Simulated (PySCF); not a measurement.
## Substituent chemical shifts

Parent skeleton `[CH3:1][C:2]([CH3:3])([CH2:4][SH:5])[SiH2:6][F:7]`; one hydrogen on atom 6 is replaced by X. Hydrogens on one atom are averaged.

Computed data (PySCF 2.14.0 with density-fitted response routines): GFN2-xTB geometry, PBE0/pcSseg-1 with gauge-including orbitals. Relativity neglected, one computed conformer, gas phase, one averaged value for each set of equivalent atoms.

Referencing at the same level of theory: ¹³C, ²⁹Si, ¹H against TMS; ³³S against CS2; ¹⁹F vs CFCl3.

Parent (X = H): C1 25.1, C2 31.8, C3 25.1, C4 40.8, S5 -116.8, Si6 9.2, F7 -237.2, H(C1) 1.23, H(C3) 1.23 ppm. Effects are Δδ = δ(X) − δ(H), positive for deshielding.

Question: Give Δδ (ppm) for X = propynyl, SH, F, CH2F, CHF2, vinyl, SCH3, ethynyl, SSiH3.

Answer: 
```
       X                      SMILES    C1    C2    C3    C4     S5    Si6     F7  H(C1)  H(C3)
propynyl      CC#C[Si@H](F)C(C)(C)CS  +0.6  +0.7  -1.8  +0.9   -3.0  -21.1  +26.9  -0.16  +0.09
      SH         CC(C)(CS)[Si@H](F)S  -5.4  -3.0  -6.4  -1.1  -37.9  +19.6  +53.6  +0.12  -0.48
       F          CC(C)(CS)[SiH](F)F  -1.1  +1.0  -1.1  +0.3  +15.5  -13.1  +79.2  -0.10  -0.10
    CH2F        CC(C)(CS)[Si@H](F)CF  +0.6  +2.9  -1.1  -1.3   -0.4   -0.4   +7.8  -0.10  +0.10
    CHF2    CC(C)(CS)[Si@@H](F)C(F)F  -3.6  -3.4  -7.4  -2.4  -45.0   +4.7  +20.8  -0.16  -0.04
   vinyl      C=C[Si@@H](F)C(C)(C)CS  -5.7  -4.9  -3.4  -1.4  -52.2   +3.0  +13.1  -0.25  -0.17
    SCH3       CS[Si@@H](F)C(C)(C)CS  -2.2  +3.7  +0.4  -2.5   +2.6  +13.4  +35.8  +0.06  -0.14
 ethynyl       C#C[Si@H](F)C(C)(C)CS  -4.2  -3.5  -5.4  -2.1  -51.1  -17.8  +31.8  -0.21  +0.11
   SSiH3  CC(C)(CS)[Si@@H](F)S[SiH3]  -5.4  -3.5  -4.8  -1.8  -45.2  +17.0  +53.7  -0.38  +0.01
```

Question: Which position responds most, and to which substituents?

Answer: F7: from +7.8 ppm with CH2F to +79.2 ppm with F.

Unscaled 19F shifts against computed CFCl3 carry errors that often reach 10 to 50 ppm.

Run times: 10 timed runs behind this (PBE0/pcSseg-1 NMR shielding; inputs of 18 to 23 atoms) took 47 s to 2.5 min of wall time each (median 1.7 min), on one thread of Arm Neoverse N1. The hosts were shared with other jobs.
